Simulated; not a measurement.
Neutral flerovium, configuration [Rn] 5f14 6d10 7s2 7p2 (a chosen configuration; the ground configuration is not known). Method: scalar-relativistic Kohn-Sham, PBEsol, spin-polarised, spherical densities, point nucleus; open shells are filled with parallel spins first (spin-orbit coupling, left out, can overturn this in heavy ions); computed with a radial shooting solver on a logarithmic mesh with Libxc functionals.

Local quantities along the radius. ELF = 1/(1 + alpha^2) is the electron localisation function; alpha = (tau - tau_W)/tau_unif compares the Pauli kinetic energy density with that of the uniform gas (summed over spins); s = |grad rho|/(2 (3 pi^2)^(1/3) rho^(4/3)) is the reduced gradient; 4 pi r^2 rho is in e/bohr. tau is taken from the large components.

r (bohr),ELF,alpha,s,4 pi r^2 rho
0.001168,1.000,0.01959,0.9312,92.01
0.001371,0.999,0.02333,0.8817,104.5
0.001609,0.999,0.02820,0.8413,117.7
0.001888,0.999,0.03466,0.8096,131.3
0.002233,0.998,0.04396,0.7854,145.4
0.002621,0.997,0.05638,0.7707,157.9
0.003076,0.995,0.07417,0.7640,168.9
0.003609,0.990,0.1003,0.7650,177.4
0.00427,0.980,0.1424,0.7736,182.7
0.005011,0.960,0.2051,0.7876,183.7
0.00588,0.915,0.3040,0.8035,180.5
0.0069,0.826,0.4592,0.8142,173.6
0.008162,0.668,0.7055,0.8051,163.9
0.009579,0.493,1.014,0.7571,155.2
0.01124,0.369,1.309,0.6559,150.2
0.01319,0.330,1.425,0.5139,152.4
0.0156,0.384,1.266,0.3742,164.8
0.01831,0.509,0.9816,0.2989,185.5
0.02149,0.648,0.7376,0.2884,210.4
0.02522,0.737,0.5979,0.3241,231.7
0.02983,0.756,0.5676,0.3877,241.0
0.03501,0.695,0.6618,0.4515,233.0
0.04108,0.547,0.9095,0.4834,213.0
0.04821,0.389,1.253,0.4314,194.0
0.05703,0.355,1.348,0.2898,191.4
0.06692,0.474,1.053,0.1969,209.4
0.07853,0.633,0.7611,0.2140,233.2
0.09216,0.694,0.6639,0.2986,239.2
0.109,0.607,0.8052,0.3946,214.7
0.1279,0.415,1.188,0.3993,179.9
0.1501,0.346,1.375,0.2576,164.4
0.1762,0.497,1.006,0.1613,176.2
0.2084,0.673,0.6968,0.2279,188.3
0.2446,0.686,0.6772,0.3670,168.2
0.287,0.520,0.9614,0.4972,123.4
0.3368,0.310,1.493,0.4467,86.98
0.3984,0.382,1.272,0.2263,77.26
0.4676,0.599,0.8179,0.2158,80.35
0.5487,0.645,0.7426,0.3244,75.02
0.6439,0.558,0.8900,0.4302,59.35
0.7617,0.451,1.103,0.4740,42.37
0.8939,0.445,1.117,0.4549,31.48
1.049,0.514,0.9718,0.4537,24.42
1.231,0.562,0.8828,0.5025,18.72
1.456,0.552,0.9008,0.5872,13.37
1.709,0.514,0.9716,0.6875,9.124
2.005,0.473,1.055,0.8106,5.883
2.353,0.435,1.139,0.9585,3.603
2.784,0.410,1.200,1.125,2.070
3.267,0.415,1.187,1.282,1.205
3.834,0.437,1.134,1.484,0.6978
4.499,0.428,1.155,1.840,0.3884
5.322,0.343,1.384,2.501,0.1898
6.245,0.207,1.958,3.566,0.08336
7.329,0.086,3.263,5.419,0.03094
8.6,0.024,6.421,8.942,0.009321
10.17,0.004,15.97,16.75,0.001994
11.94,0.000,47.18,33.70,0.0003339

On this mesh the ELF has minima near r = 0.013, 0.057, 0.15, 0.34, 0.89 bohr, which separate the shells, and maxima near 0.030 (0.76), 0.092 (0.69), 0.24 (0.69), 0.55 (0.64), 1.2 (0.56), 3.8 (0.44).

Run time: the run behind this took 0.57 s on one thread (processor not recorded).
